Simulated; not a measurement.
Ideal-gas functions of AlH4NSSi (`[NH2][Al]1[SiH2][S]1`) at 500 K and 1 bar, from a frequency run at PBE0-D4/def2-TZVP.

Molar mass 105.17 g/mol, point group Cs (symmetry number 1), electronic degeneracy 1, moments of inertia 80.474, 217.784, 292.398 u Å². Harmonic wavenumbers (cm⁻¹, unscaled): 143, 153, 301, 357, 361, 404, 440, 515, 591, 640, 717, 887, 953, 1560, 2204, 2214, 3611, 3704.

Use S(trans) = R[1.5 ln M + 2.5 ln T − 1.1517]; rotational temperatures θ = 24.2544 K / I; S(rot) = R[ln(√π/σ · √(T³/θAθBθC)) + 1.5]; for each mode x = 1.438777 ν̃/T, S = R[x/(eˣ − 1) − ln(1 − e⁻ˣ)] and H = RT x/(eˣ − 1); 1 cm⁻¹ = 0.0119627 kJ/mol; R = 8.31446 J/(mol·K).

By hand: the entropy, in J/(mol·K).

Translation 177.7. Rotation: θ = 0.3014, 0.1114, 0.0829 K, giving 119.2. Vibration, mode by mode: 15.76, 15.20, 9.76, 8.45, 8.36, 7.52, 6.89, 5.77, 4.83, 4.32, 3.63, 2.47, 2.12, 0.52, 0.11, 0.11, 0.00, 0.00, in all 95.8. Electronic 0.0. Sum 392.7 J/(mol·K).

By hand: H − E and G − E in kJ/mol, counted from the electronic energy.

Zero-point energy ½ × 19755 × 0.0119627 = 118.2; thermal vibration 26.4; translation, rotation and pV give 4 RT = 16.6. H − E = 161.2 kJ/mol, and G − E = 161.2 − 500 × 392.7/1000 = -35.2 kJ/mol.

Vibration gives 24 % of the entropy, 15.8 J/(mol·K) of it from the mode under 150 cm⁻¹: soft modes count most, and the harmonic formula is weakest for them. The sum counts one conformer and one mirror image; others add a mixing term.

Wall times of runs on this molecule (8 atoms): PBE0-D4/def2-TZVP relaxation, 22 s; PBE0-D4/def2-TZVP vibrational analysis, 2.2 min. They ran on 2 threads of Arm Neoverse V2. The hosts were shared with other jobs. The program was a development build.
